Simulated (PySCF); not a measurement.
C2H4O2, charge -1, doublet, at a GFN2-xTB geometry (a state made from the parent by changing its charge; the spin is typed, not shown lowest) (in this run its highest filled SCF level lies above zero, so its values depend strongly on the basis, on diffuse functions most of all). Base run: PBE0/def2-SVP in PySCF.

Input for PySCF:
```python
from pyscf import gto, scf, dft, solvent

mol = gto.Mole()
mol.atom = '''
    C    -1.359882   -0.363376    0.114289
    C     0.005696    0.309391    0.050320
    O     0.964506   -0.515820    0.834118
    O     0.470258    0.806303   -1.050592
    H    -2.105788    0.304557   -0.319344
    H    -1.409417   -1.324324   -0.433386
    H    -1.622982   -0.565534    1.155525
    H     1.785196   -0.414657    0.341345
'''
mol.basis = 'def2-svp'
mol.charge = -1
mol.spin = 1
mol.verbose = 3
mol.build()

mf = dft.UKS(mol)
mf.xc = 'pbe0'
mf.kernel()
```

The base run was repeated with changes; each row names its change, and settings that it needs were set with it.

| change | ΔE vs base (kJ/mol) |
|---|---|
| base | 0.00 |
| model = IEF-PCM; solvent = tetrahydrofuran; vdw_scale = 1.0 | -278.0 |
| model = SS(V)PE; solvent = tetrahydrofuran | -233.9 |
| model = C-PCM; solvent = tetrahydrofuran | -244.2 |
| model = IEF-PCM; solvent = tetrahydrofuran | -242.6 |
| model = IEF-PCM; solvent = tetrahydrofuran; vdw_scale = 1.4 | -212.3 |
| model = IEF-PCM; solvent = tetrahydrofuran; vdw_scale = 1.1 | -260.3 |
| model = IEF-PCM; solvent = methanol | -273.9 |
| model = IEF-PCM; solvent = tetrahydrofuran; lebedev_order = 11 | -239.3 |
| model = COSMO; solvent = tetrahydrofuran | -228.4 |
| model = IEF-PCM; solvent = 2-propanol | -267.5 |
| model = ddCOSMO; solvent = tetrahydrofuran | -232.3 |

The base is the gas phase, so ΔE is the electrostatic part of solvation at a fixed geometry, without cavity and dispersion terms.

Open shells are given as the SCF converged; they aren't shown to be the lowest states, and a large step between rows can be another state.

The gas-phase anion may not be bound at this level, which the solvent then changes.
